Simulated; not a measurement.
The geometry has C5v symmetry (within 0.05 Å) and had no frequency check at the DFT level, so a distortion to lower symmetry isn't ruled out.

Species: NB11H12 (charge 0, multiplicity 1).

The numbers are results of PBE0-D3(BJ)/def2-SVP, not measurements. No frequencies were computed at this level.

Input:
```yaml
crystal:
  periodic: [false, false, false]
  atoms:
    - { symbol: N, position_ang: [-0.685325, 1.1025, 0.620562] }
    - { symbol: B, position_ang: [0.536279, 1.511065, -0.420374] }
    - { symbol: B, position_ang: [-0.528804, -1.573078, 0.412351] }
    - { symbol: B, position_ang: [1.037484, -0.927062, 0.994278] }
    - { symbol: B, position_ang: [-0.997754, 0.878098, -0.99083] }
    - { symbol: B, position_ang: [0.854655, 0.819136, 1.160448] }
    - { symbol: B, position_ang: [-0.482754, -0.241381, 1.567478] }
    - { symbol: B, position_ang: [0.812721, -1.307471, -0.735888] }
    - { symbol: B, position_ang: [-0.853752, -0.866616, -1.201808] }
    - { symbol: B, position_ang: [0.511741, 0.216134, -1.617317] }
    - { symbol: B, position_ang: [1.680605, 0.178952, -0.260099] }
    - { symbol: B, position_ang: [-1.62756, -0.204593, 0.238097] }
    - { symbol: H, position_ang: [-1.166791, 1.876806, 1.056226] }
    - { symbol: H, position_ang: [0.718031, 2.669578, -0.5451] }
    - { symbol: H, position_ang: [-0.920655, -2.639503, 0.720316] }
    - { symbol: H, position_ang: [1.742274, -1.541171, 1.70967] }
    - { symbol: H, position_ang: [-1.75363, 1.64987, -1.463812] }
    - { symbol: H, position_ang: [1.230939, 1.554818, 2.001815] }
    - { symbol: H, position_ang: [-0.923998, -0.153841, 2.657596] }
    - { symbol: H, position_ang: [1.373653, -2.20967, -1.243673] }
    - { symbol: H, position_ang: [-1.472986, -1.438713, -2.023347] }
    - { symbol: H, position_ang: [0.848569, 0.40207, -2.729816] }
    - { symbol: H, position_ang: [2.835469, 0.338766, -0.422605] }
    - { symbol: H, position_ang: [-2.768412, -0.094795, 0.515835] }
basis:
  gaussian: { orbitals: def2-svp }
hamiltonian:
  xc: pbe0
  dispersion: d3bj
relax:
  max_steps: 150
```

Output:

```
Functional definition: PBE0
2591 factors; integrals over basis functions are off by at most 4.0e-4 eV
mean field evaluation 1: about -9102.2736 eV, gradient 5.5e1 eV
mean field evaluation 2: about -9094.2014 eV, gradient 8.0e1 eV
mean field evaluation 4: about -9111.3176 eV, gradient 3.7e0 eV
mean field evaluation 8: about -9111.6200 eV, gradient 1.5e-1 eV
mean field evaluation 16: about -9111.6200 eV, gradient 3.2e-5 eV
mean field -9111.62003720 eV, -334.8458602891 hartree, gradient 3.2e-5 eV, S^2 0.000000; 0 other end points of the search recorded, 0 dependent functions left out
reference -9111.62007461 eV, -334.8458616641 hartree; 37, 37 occupied and 191, 191 virtual orbitals, 2591 factors
relax step   1: F+E_penalty+E_count = -9112.52004601 eV  Δ(F+E_penalty+E_count) = +0.000e0 eV  max|allowed force component| = 9.577e-1 eV/Å  Δτ_max = 0.0000 Å  (27 SCF iters, accepted)
these checks for a lower state are left out or cut short: starts, cluster_reference, orbital_swaps, neighbouring_geometries, increment
2591 factors; integrals over basis functions are off by at most 4.1e-4 eV
mean field -9111.77421082 eV, -334.8515260653 hartree, gradient 1.5e-5 eV, S^2 0.000000; 0 other end points of the search recorded, 0 dependent functions left out
reference -9111.77424847 eV, -334.8515274490 hartree; 37, 37 occupied and 191, 191 virtual orbitals, 2591 factors
relax step   2: F+E_penalty+E_count = -9112.67051097 eV  Δ(F+E_penalty+E_count) = -1.505e-1 eV  max|allowed force component| = 5.194e-1 eV/Å  Δτ_max = 0.0343 Å  (31 SCF iters, accepted)
these checks for a lower state are left out or cut short: starts, cluster_reference, orbital_swaps, neighbouring_geometries, increment
2591 factors; integrals over basis functions are off by at most 4.2e-4 eV
mean field -9111.81492991 eV, -334.8530224642 hartree, gradient 1.5e-5 eV, S^2 0.000000; 0 other end points of the search recorded, 0 dependent functions left out
reference -9111.81496769 eV, -334.8530238524 hartree; 37, 37 occupied and 191, 191 virtual orbitals, 2591 factors
relax step   3: F+E_penalty+E_count = -9112.70799142 eV  Δ(F+E_penalty+E_count) = -3.748e-2 eV  max|allowed force component| = 1.146e-1 eV/Å  Δτ_max = 0.0180 Å  (31 SCF iters, accepted)
these checks for a lower state are left out or cut short: starts, cluster_reference, orbital_swaps, neighbouring_geometries, increment
2591 factors; integrals over basis functions are off by at most 4.3e-4 eV
mean field evaluation 32: about -9111.5596 eV, gradient 9.2e-1 eV
mean field -9111.81696278 eV, -334.8530971709 hartree, gradient 1.5e-5 eV, S^2 0.000000; 0 other end points of the search recorded, 0 dependent functions left out
reference -9111.81700057 eV, -334.8530985595 hartree; 37, 37 occupied and 191, 191 virtual orbitals, 2591 factors
relax step   4: F+E_penalty+E_count = -9112.70967050 eV  Δ(F+E_penalty+E_count) = -1.679e-3 eV  max|allowed force component| = 8.374e-3 eV/Å  Δτ_max = 0.0056 Å  (33 SCF iters, accepted)
2591 factors; integrals over basis functions are off by at most 4.3e-4 eV
mean field -9111.81696278 eV, -334.8530971709 hartree, gradient 1.5e-5 eV, S^2 0.000000; 1 other end points of the search recorded, 0 dependent functions left out
reference -9111.81700057 eV, -334.8530985595 hartree; 37, 37 occupied and 191, 191 virtual orbitals, 2591 factors
Total energy: -9112.70970828 eV, -334.8859049629 hartree
Atom 0 at    -0.682530     1.097983     0.617972 Å, force    -0.001844     0.003324     0.001352 eV/Å
Atom 1 at     0.568041     1.525481    -0.447361 Å, force     0.003650    -0.003261    -0.003192 eV/Å
Atom 2 at    -0.525579    -1.574138     0.409429 Å, force    -0.002345     0.006736     0.002187 eV/Å
Atom 3 at     1.038037    -0.929031     0.990519 Å, force    -0.004063     0.005911     0.001715 eV/Å
Atom 4 at    -1.008312     0.875297    -1.032868 Å, force     0.002061    -0.003341    -0.001914 eV/Å
Atom 5 at     0.894769     0.814650     1.176958 Å, force     0.002833    -0.003580    -0.001749 eV/Å
Atom 6 at    -0.479246    -0.275101     1.595107 Å, force     0.002294    -0.004780    -0.001263 eV/Å
Atom 7 at     0.813823    -1.309166    -0.736825 Å, force     0.005193    -0.008374    -0.004718 eV/Å
Atom 8 at    -0.850048    -0.868845    -1.201771 Å, force    -0.002105     0.005801     0.003963 eV/Å
Atom 9 at     0.513167     0.212038    -1.616609 Å, force    -0.003535     0.004568     0.004289 eV/Å
Atom 10 at     1.680072     0.174863    -0.261656 Å, force    -0.004717     0.004531     0.003006 eV/Å
Atom 11 at    -1.655439    -0.237509     0.229366 Å, force     0.001224    -0.005442    -0.002487 eV/Å
Atom 12 at    -1.168240     1.879272     1.057701 Å, force     0.001252    -0.001942    -0.001047 eV/Å
Atom 13 at     0.734297     2.704295    -0.558149 Å, force    -0.002870     0.001732     0.002484 eV/Å
Atom 14 at    -0.943050    -2.649312     0.739408 Å, force     0.003541    -0.000568    -0.003030 eV/Å
Atom 15 at     1.749374    -1.538586     1.739927 Å, force     0.000229    -0.001952    -0.004326 eV/Å
Atom 16 at    -1.776678     1.668624    -1.490864 Å, force    -0.001012     0.002373     0.002944 eV/Å
Atom 17 at     1.254893     1.572002     2.029157 Å, force    -0.003112     0.002464     0.000661 eV/Å
Atom 18 at    -0.933933    -0.163801     2.695284 Å, force    -0.001552     0.003832     0.000161 eV/Å
Atom 19 at     1.385267    -2.228406    -1.254204 Å, force     0.000673    -0.001089    -0.000609 eV/Å
Atom 20 at    -1.501673    -1.434993    -2.034856 Å, force     0.004279    -0.002051     0.000315 eV/Å
Atom 21 at     0.845658     0.426173    -2.749202 Å, force     0.001315    -0.004431     0.001218 eV/Å
Atom 22 at     2.854901     0.362139    -0.416165 Å, force    -0.001128    -0.004326    -0.001635 eV/Å
Atom 23 at    -2.807571    -0.104029     0.519704 Å, force    -0.000261     0.003868     0.001672 eV/Å
Dipole moment:    -0.446336     0.718014     0.404095 e Å
```

Cost: very roughly 2.3 core-minutes.
